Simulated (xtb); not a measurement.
Sn(Me)(Cl)2 (CH₃Cl₂Sn), SMILES [CH3][Sn+]([Cl])[Cl], charge +1. All values are semi-empirical tight-binding results from xtb (GFN2-xTB unless named), good for trends rather than for accurate numbers. Geometry optimised at GFN2-xTB. The spin state was assumed, not searched. The isomer is the one that the SMILES or the coordinates give; other isomers of the formula were not compared.

For metal compounds this method's bond lengths and energies can be far off.

orbital gap: 2.49 eV
zero-point energy: 21.9 kcal/mol
G − E(el) at 298.15 K (modified RRHO): -0.3 kcal/mol
